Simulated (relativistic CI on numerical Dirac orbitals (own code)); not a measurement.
One change at a time: Th VII

Base calculation: Dirac-Coulomb-Breit CI, orbitals from a KLI potential per configuration, model QED (radiative potential, 1s self-energy scaled to tabulated hydrogen-like ionisation energies), unscaled Slater integrals.

CI space (outside the closed core [Xe] 4f14): 5d10 6s2 6p4, 5d10 6s 6p5, 5d10 6s2 6p3 6d, 5d10 6s2 6p3 5f, 5d10 6p6, 5d10 6s2 6p3 6f, 5d10 6s 6p4 6d, 5d10 6s2 6p3 7s, 5d10 6s2 6p2 5f 6d, 5d10 6s2 6p3 6g, 5d10 6s2 6p3 7p, 5d10 6s 6p4 5f, 5d10 6s 6p4 6f, 5d10 6s 6p3 5f2, 5d10 6s2 6p3 7d, 5d10 6s2 6p2 5f 7s, 5d10 6s2 6p3 8s, 5d10 6p5 5f, 5d9 6s2 6p4 5f, 5d10 6s 6p4 6g, 5d10 6s2 6p3 5g, 5d10 6s2 6p2 6d 6f, 5d10 6s2 6p2 5f 5g, 5d10 6s2 6p3 8p, 5d10 6s 6p3 6d2, 5d10 6p5 7s, 5d10 6s 6p4 7s, 5d10 6s2 6p2 5f2, 5d10 6s2 6p 5f2 6d, 5d10 6s2 6p 5f3, 5d10 6s2 6p 5f2 6f, 5d10 6s 6p2 5f2 6d, 5d10 6s2 6p 5f2 7s, 5d10 6s2 6p2 6d2, 5d10 6s2 6p 6d3, 5d10 6s2 6p 5f 6d2, 5d10 6s2 6p 6d2 6f, 5d10 6s 6p2 6d3, 5d10 6s2 6p 6d2 7s. Double excitations out of closed p, d and f shells are left out; levels of such configurations are missing from the list, as are those of other unlisted configurations, and high levels can miss mixing partners. These lack a partner that the ground configuration has and come out too high: 5d9 6s2 6p4 5f, 5d10 6s2 6p3 6g, 5d10 6s2 6p3 7p, 5d10 6s 6p4 5f, 5d10 6s 6p4 6f.

Variants: (1) Breit term removed. Shifts of the energy above 5d10 6s2 6p4 3P_2, in cm⁻¹, for the lowest level and the first level of each name with at least 55 % of one term (blank where a level changes its place among those of its configuration and J or its character, or is not in the variant):

```tsv
Level	Base	Δ(1)
5d10 6s2 6p4 3P_2	0.0	0.0
5d10 6s2 6p4 3P_1	69509.6	+811.8
5d10 6s2 6p4 1D_2	77392.4	+835.5
5d10 6s2 6p3 5f 3H_6	212253.8	+2042.8
5d10 6s2 6p3 5f 3D_1	213584.4	+1880.5
5d10 6s2 6p3 5f 3P_1	218165.4	+1889.8
5d10 6s2 6p3 5f 3P_0	219821.7	+1780.2
5d10 6s2 6p3 5f 1G_4	222743.3	+1937.4
```

At this charge configurations can still be misplaced by up to about 7 % of their energy. Levels and lines within the n = 5 or 6 shells can be off by up to 10 % or somewhat more, and those that change n by about 2 %, since core polarisation is missing. Levels that differ in their count of f electrons can be misplaced by several ten thousand cm⁻¹, since the correlation energy of f electrons is missing or only estimated; rates across such gaps can be off by orders of magnitude.

Ionisation energy from the two ground configurations alone: base 82.22 eV; Breit term removed 82.27 eV. The NIST ASD value (theoretical) is 82 eV.

LS names give the leading component of a level, which can be under half, so a name can repeat, a term be missing and a line seem to break the LS rules.

Time and hardware: of two timed runs behind this, the shorter took 24 s of wall time and the longer 27 s, on one thread of Intel Xeon Platinum 8259CL (Skylake/Cascade Lake). The hosts were shared, so the times are rough.
